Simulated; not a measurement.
Reaction (ligand exchange at the Si–N bond): `C[SiH](S)N[SiH3]` + CH₃NH₂ → `CN[SiH](C)S` + `N[SiH3]`

Calculated with an electronic-structure code (gas phase, PBE0-D4/def2-TZVP geometries, no zero-point term in ΔE). CCSD(T)/CBS is the MP2 limit (def2-TZVPP, def2-QZVPP) plus CCSD(T) − MP2 in def2-TZVPP, frozen cores. This one scheme is used for every species. Functionals use def2-TZVPP. One conformer a species, not always the lowest.

| level | ΔE (kcal/mol) |
| --- | --- |
| B2PLYP | 2.8 |
| SCS-MP2/def2-TZVPP | 3.4 |

Problem. What does CCSD(T)/CBS give? (Estimate.)

Solution. The calculation gave: +3.5 kcal/mol. The listed levels differ from it by -0.7, -0.1 kcal/mol.

Largest T1 diagnostic among the species: 0.011.

The D4 term adds +1.0 kcal/mol with B3LYP and +0.6 kcal/mol with PBE0; it sums over pairs of atoms, weighted by their polarisabilities, and B3LYP, whose exchange is more repulsive, gets the larger term.

B3LYP here is the variant with VWN-RPA as its local correlation; programs differ in this.

CCSD(T)/CBS has its own doubt, a few kJ/mol and more with outer-core shells, so smaller differences from it don't rank the levels.

Wall-clock time of a run on species here: CCSD(T)/def2-QZVPP single point, 49 s. It ran on 4 threads of Arm Neoverse V2. Shared host; development build.
